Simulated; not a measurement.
Reactions of CH₆BF₂NSi (`BC(F)[SiH](N)F`).

Computed with an electronic-structure code on PBE0-D4/def2-TZVP structures; ΔE is electronic, products minus reactants. CCSD(T)/CBS is the MP2 limit (def2-TZVPP, def2-QZVPP) plus CCSD(T) − MP2 in def2-TZVPP, frozen cores. This one scheme is used for every species, atoms too. DFT in def2-TZVPP. Open shells (•) are unrestricted, without spin–orbit coupling. Spin–orbit coupling would lower the free atoms: a little for B, C, F, Si. def2 core potentials past Kr. For As, Ge, In, Te outer-core shells are correlated without core-valence functions, so the limit isn't a true one: a few kJ/mol of doubt a bond, and 10 to 20 or more in all where bonds break to atoms. Scalar relativity is left out up to krypton. One conformer a species, not always the lowest.

```
                                                                 reaction  HF/CBS(def2) (kcal/mol)  PBE0-D4 (kcal/mol)  B2PLYP (kcal/mol)
        `B[C@@H](F)[Si@@H](N)F` + `OC[AsH2]` → `B[AsH]CO` + `N[SiH](F)CF`                     -1.6                -0.4               -0.9
       `B[C@@H](F)[Si@@H](N)F` + `O[SiH2]S` → `BO[SiH2]S` + `N[SiH](F)CF`                    -31.5               -25.2              -28.0
 `B[C@@H](F)[Si@@H](N)F` + `[SH][GeH3]` → `N[SiH](F)S` + `B[CH](F)[GeH3]`                      2.3                -3.0               -2.1
                       `B[C@@H](F)[Si@@H](N)F` + H₂ → `N[SiH](F)CF` + BH₃                     -6.4                 3.4                0.7
              `B[C@@H](F)[Si@@H](N)F` + `O=CO` → `BC(F)OC=O` + `N[SiH2]F`                     12.8                19.4               17.1
                `B[C@@H](F)[Si@@H](N)F` + H₂Te → `B[TeH]` + `N[SiH](F)CF`                    -12.8               -13.3              -14.0
  `B[C@@H](F)[Si@@H](N)F` + `[F][InH2]` → `[BH2][InH][F]` + `N[SiH](F)CF`                      5.5                 8.2                6.8
              `B[C@@H](F)[Si@@H](N)F` + `C#CO` → `BC(F)OC#C` + `N[SiH2]F`                     12.1                19.5               16.5
               `B[C@@H](F)[Si@@H](N)F` → B• + C• + 2 F• + 6 H• + N• + Si•                    779.6              1060.1             1052.5
`B[C@@H](F)[Si@@H](N)F` + `N[SiH2][TeH]` → `B[Te][SiH2]N` + `N[SiH](F)CF`                    -10.1               -11.9              -12.3
```

(1) Give the CCSD(T)/CBS values in the same order. (Estimate.)

Largest T1 diagnostic: 0.016, for `[F][InH2]`.

## Answers

(1) The calculation gave: -1.9, -27.1, -3.1, 1.6, 17.9, -14.7, 6.2, 17.8, 1061.5, -13.1 kcal/mol.

Wall times of runs on species here (2 to 12 atoms): PBE0-D4/def2-TZVPP single point (22 runs), 0.05 to 7 s each; MP2/def2-QZVPP single point (15 runs), 7.5 to 31 s each; PBE0-D4/def2-TZVP relaxation (22 runs), 0.15 to 85 s each; CCSD(T)/def2-QZVPP single point (7 runs), 0.15 s to 8 min each; CCSD(T)/def2-TZVPP single point (22 runs), 0.1 s to 6.9 min each; PBE0-D4/def2-TZVP vibrational analysis (19 runs), 0.15 s to 3.5 min each. They ran on 2 to 4 threads of various AMD EPYC, Arm Neoverse and Intel Xeon processors (where recorded). Some hosts were shared, and the program was a development build.
